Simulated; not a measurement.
Values are calculated unless marked as measured or tabulated.
All-electron atom: Ne4+ in [He] 2s2 2p2.

Code: a radial shooting solver on a logarithmic mesh with Libxc functionals. Model: non-relativistic Kohn-Sham, BP86, spin-polarised, spherical densities, point nucleus; open shells are filled with parallel spins first.

Energy parts (eV):
part                     energy
total                 -3284.838
kinetic                3281.216
electron-nucleus      -7273.670
Hartree                 971.410
exchange-correlation   -263.794

Orbitals (lengths in bohr, moments of r in powers of bohr; r(max) is where P^2 peaks; r(90%) holds 90 % of the orbital's charge):
| orbital | occ. | eigenvalue (eV) | <1/r> | r(max) | <r^2> | r(90%) |
|---|---|---|---|---|---|---|
| 1s up | 1 | -952.7289 | 9.611 | 0.1028 | 0.03364 | 0.283 |
| 1s down | 1 | -949.9629 | 9.633 | 0.1027 | 0.03341 | 0.281 |
| 2s up | 1 | -133.4056 | 1.924 | 0.6288 | 0.6799 | 1.18 |
| 2s down | 1 | -127.0691 | 1.884 | 0.6357 | 0.7047 | 1.20 |
| 2p up | 2 | -112.0087 | 1.839 | 0.5350 | 0.6020 | 1.15 |
| 2p down | 0 | -105.0247 | 1.802 | 0.5454 | 0.6364 | 1.18 |

The highest occupied level is 2p up at -112.01 eV. The electron density at the nucleus is 636.3 e/bohr^3. For comparison, the ionisation energy in NIST's Atomic Spectra Database is 126.25 eV (measured). In exact Kohn-Sham theory the highest level is minus the ionisation energy, but local and semilocal functionals leave it too shallow, through self-interaction and a potential that decays too fast; potentials with the right tail come closer. Spin moment in Bohr magnetons: 2. Virial ratio -V/T = 2.00110. The spin density at the nucleus is -0.165 e/bohr^3 (1s -1.256, 2s 1.091), a Fermi contact field of -8.66 T. Summed over all electrons, <r^2> = 2.656 bohr^2, which gives a Langevin (diamagnetic) susceptibility term of -2.1 x 10^-6 cm^3/mol.

Run time: the calculation behind this took 0.05 s of wall time on one thread (processor not recorded).
